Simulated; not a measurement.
Values are calculated unless marked as measured or tabulated.
Charge is removed step by step from the 6s down level of Fr+, starting from [Xe] 4f14 5d10 6s(up 1, down 1) 6p6. Level of theory: scalar-relativistic Kohn-Sham, LDA (Slater exchange, Perdew-Wang correlation), spin-polarised, spherical densities, finite nucleus; Fermi nuclear charge, rms radius 5.6951 fm (a radial shooting solver on a logarithmic mesh with Libxc functionals).

| removed (e) | E - E(0) (eV) | eigenvalue (eV) | E minus straight line (eV) |
|---|---|---|---|
| 0 | 0.000 | -34.007 | 0.000 |
| 0.125 | 4.331 | -35.317 | -0.585 |
| 0.25 | 8.827 | -36.639 | -1.006 |
| 0.375 | 13.488 | -37.972 | -1.261 |
| 0.5 | 18.317 | -39.317 | -1.349 |
| 0.625 | 23.314 | -40.672 | -1.268 |
| 0.75 | 28.481 | -42.037 | -1.017 |
| 0.875 | 33.820 | -43.412 | -0.595 |
| 1 | 39.331 | -44.797 | 0.000 |

Removing the whole electron costs 39.331 eV by Delta-SCF, against 34.007 eV from minus the eigenvalue at the starting occupation. Slater's transition state (half an electron removed) gives 39.317 eV. Integrating minus the eigenvalue over the occupation (Janak's theorem) gives 39.345 eV. In this scalar-relativistic scheme the density is built from large components alone, so the theorem holds only approximately. The mean slope of the eigenvalue, de/dn, is 10.8 eV per electron.

Run times: 9 timed runs behind this took 0.3 to 0.32 s of wall time each (median 0.32 s), on one thread (processor not recorded).
